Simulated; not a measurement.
Input (CCSD(T)/def2-QZVPPD):
A basis named .json is the Basis Set Exchange file of that set.

Input:
```yaml
crystal:
  periodic: [false, false, false]
  atoms:
    - {symbol: Be, position_ang: [-0.00000000, -0.00000000, -1.30998949]}
    - {symbol: Be, position_ang: [0.00000000, 0.00000000, 1.30998949]}
basis:
  gaussian:
    orbitals: def2-QZVPPD.json
total_charge: -1
magnetization: {spin_polarized: true, initial_magnetization: 1}
correlation: {method: ccsd_t, electrons: outside_noble_gas}
```

Output:

```
Functional definition: HF
integrals: 0.07 GiB planned
419 factors; integrals over basis functions are off by at most 3.2e-4 eV
mean field: 0.10 GiB planned
mean field evaluation 1: about -792.0450 eV, gradient 4.4e0 eV
mean field evaluation 2: about -792.0445 eV, gradient 4.4e0 eV
mean field evaluation 4: about -792.6329 eV, gradient 9.7e-1 eV
mean field evaluation 8: about -792.6785 eV, gradient 1.9e-2 eV
mean field evaluation 16: about -792.6785 eV, gradient 7.5e-3 eV
mean field evaluation 32: about -792.9277 eV, gradient 1.1e0 eV
mean field evaluation 64: about -793.1099 eV, gradient 1.7e-5 eV
mean field evaluation 96: about -792.6785 eV, gradient 5.0e-4 eV
mean field evaluation 128: about -790.2516 eV, gradient 6.5e0 eV
mean field evaluation 160: about -793.1092 eV, gradient 5.7e-2 eV
mean field evaluation 192: about -792.8789 eV, gradient 2.0e0 eV
mean field evaluation 224: about -792.3412 eV, gradient 2.9e0 eV
mean field evaluation 256: about -792.9269 eV, gradient 1.0e0 eV
mean field evaluation 288: about -792.7727 eV, gradient 9.6e-1 eV
mean field evaluation 320: about -792.7357 eV, gradient 7.6e-4 eV
mean field evaluation 352: about -792.9979 eV, gradient 6.3e-2 eV
mean field evaluation 384: about -792.9902 eV, gradient 5.1e-4 eV
mean field evaluation 416: about -791.7737 eV, gradient 2.2e0 eV
mean field evaluation 448: about -790.9565 eV, gradient 1.6e-1 eV
mean field evaluation 480: about -790.8362 eV, gradient 3.5e0 eV
mean field evaluation 512: about -790.8731 eV, gradient 5.6e-2 eV
mean field evaluation 544: about -790.1479 eV, gradient 3.9e0 eV
mean field evaluation 576: about -790.9030 eV, gradient 1.8e-3 eV
mean field evaluation 608: about -790.6653 eV, gradient 2.3e-1 eV
mean field evaluation 640: about -789.8276 eV, gradient 2.8e0 eV
mean field evaluation 672: about -792.9972 eV, gradient 3.9e-2 eV
mean field evaluation 704: about -790.8267 eV, gradient 6.7e-1 eV
mean field evaluation 736: about -790.8623 eV, gradient 2.0e-2 eV
mean field evaluation 768: about -790.6974 eV, gradient 3.2e0 eV
mean field evaluation 800: about -791.4642 eV, gradient 1.5e-1 eV
mean field evaluation 832: about -790.6678 eV, gradient 1.8e-2 eV
mean field evaluation 864: about -791.4902 eV, gradient 1.2e-3 eV
mean field evaluation 896: about -789.4450 eV, gradient 1.4e-3 eV
mean field evaluation 928: about -792.6785 eV, gradient 9.8e-6 eV
mean field evaluation 960: about -792.0722 eV, gradient 1.7e-2 eV
mean field evaluation 992: about -790.8447 eV, gradient 3.3e0 eV
mean field evaluation 1024: about -791.3516 eV, gradient 4.1e-3 eV
mean field evaluation 1056: about -790.9243 eV, gradient 9.5e-4 eV
mean field evaluation 1088: about -790.6588 eV, gradient 2.9e-1 eV
mean field evaluation 1120: about -790.9029 eV, gradient 2.9e-2 eV
mean field evaluation 1152: about -789.9793 eV, gradient 1.5e-3 eV
mean field evaluation 1184: about -790.7025 eV, gradient 3.8e0 eV
mean field evaluation 1216: about -792.6783 eV, gradient 3.5e-2 eV
mean field evaluation 1248: about -790.8388 eV, gradient 7.3e-1 eV
mean field evaluation 1280: about -790.8623 eV, gradient 7.5e-3 eV
mean field evaluation 1312: about -790.9030 eV, gradient 2.2e-4 eV
mean field evaluation 1344: about -789.9793 eV, gradient 9.7e-3 eV
mean field evaluation 1376: about -792.6727 eV, gradient 1.8e-1 eV
mean field evaluation 1408: about -792.0707 eV, gradient 1.7e-1 eV
mean field evaluation 1440: about -792.6768 eV, gradient 1.3e-1 eV
mean field evaluation 1472: about -791.4902 eV, gradient 2.1e-4 eV
mean field evaluation 1504: about -790.4325 eV, gradient 1.2e0 eV
mean field evaluation 1536: about -790.9243 eV, gradient 2.1e-3 eV
mean field evaluation 1568: about -790.8898 eV, gradient 3.7e-1 eV
mean field evaluation 1600: about -790.0350 eV, gradient 1.3e-3 eV
mean field evaluation 1632: about -789.2493 eV, gradient 6.8e-4 eV
mean field evaluation 1664: about -790.6653 eV, gradient 1.9e-1 eV
mean field evaluation 1696: about -792.0688 eV, gradient 1.0e-1 eV
mean field -793.10987592 eV, -29.1462503507 hartree, gradient 5.6e-7 eV, S^2 1.334170; 38 other end points of the search recorded, 0 dependent functions left out
determinant -793.10987592 eV, -29.1462503507 hartree, with singles and doubles -795.73644041 eV, -29.2427748155 hartree
determinant -792.99024270 eV, -29.1418539111 hartree, with singles and doubles -795.59512414 eV, -29.2375815385 hartree
determinant -792.99016234 eV, -29.1418509581 hartree, with singles and doubles -795.59756048 eV, -29.2376710722 hartree
determinant -792.73568826 eV, -29.1324992080 hartree, with singles and doubles -795.70233479 eV, -29.2415214571 hartree
determinant -792.67849321 eV, -29.1303973286 hartree, with singles and doubles -795.76218877 eV, -29.2437210503 hartree
determinant -792.07223467 eV, -29.1081177384 hartree, with singles and doubles -794.29996888 eV, -29.1899854606 hartree
determinant -791.49018909 eV, -29.0867279578 hartree, with singles and doubles -794.00013643 eV, -29.1789668213 hartree
determinant -791.35155132 eV, -29.0816331136 hartree, with singles and doubles -793.88711289 eV, -29.1748132828 hartree
determinant -790.96245455 eV, -29.0673340710 hartree, with singles and doubles -794.11978810 eV, -29.1833639388 hartree
determinant -790.92433923 eV, -29.0659333590 hartree, with singles and doubles -794.07123546 eV, -29.1815796623 hartree
determinant -790.90296145 eV, -29.0651477401 hartree, with singles and doubles -793.73416161 eV, -29.1691924268 hartree
determinant -790.87494192 eV, -29.0641180414 hartree, with singles and doubles -793.56666359 eV, -29.1630369882 hartree
determinant -790.86980593 eV, -29.0639292973 hartree, with singles and doubles -794.09906681 eV, -29.1826024455 hartree
determinant -790.86234146 eV, -29.0636549828 hartree, with singles and doubles -794.20907444 eV, -29.1866451515 hartree
determinant -790.66785004 eV, -29.0565075552 hartree, with singles and doubles -794.02431773 eV, -29.1798554675 hartree
determinant -790.03495222 eV, -29.0332489890 hartree, with singles and doubles -792.54565703 eV, -29.1255156891 hartree
determinant -790.02504830 eV, -29.0328850267 hartree, with singles and doubles -792.72165841 eV, -29.1319836204 hartree
determinant -789.97928194 eV, -29.0312031440 hartree, with singles and doubles -793.17805750 eV, -29.1487559777 hartree
determinant -789.88632248 eV, -29.0277869469 hartree, with singles and doubles -792.76407931 eV, -29.1335425599 hartree
determinant -793.10987592 eV, -29.1462503507 hartree, with singles and doubles -795.70546339 eV, -29.2416364312 hartree
determinant -792.99024270 eV, -29.1418539111 hartree, with singles and doubles -795.56038604 eV, -29.2363049367 hartree
determinant -792.99016234 eV, -29.1418509581 hartree, with singles and doubles -795.56533337 eV, -29.2364867477 hartree
determinant -792.73568826 eV, -29.1324992080 hartree, with singles and doubles -795.62860698 eV, -29.2388120101 hartree
determinant -792.67849321 eV, -29.1303973286 hartree, with singles and doubles -795.64199226 eV, -29.2393039101 hartree
mean field evaluation 1728: about -792.6785 eV, gradient 1.8e-6 eV
2 core orbitals not correlated
reference -792.67849321 eV, -29.1303973286 hartree; 3, 2 occupied and 67, 68 virtual orbitals, 419 factors
second order -2.18919930 eV of doubles, -0.00000000 eV of singles
coupled cluster: 0.20 GiB planned
cycle   1  -2.96349878 eV  change    2.7e-7 eV  update   2.8e-6
coupled cluster: 0.20 GiB planned
perturbative correction -0.19884549 eV, -0.0073074370 hartree
Total energy: -795.84083748 eV, -29.2466113371 hartree
```

This state (charge -1, doublet) is run at the relaxed geometry of the species with charge 0 and multiplicity 1.
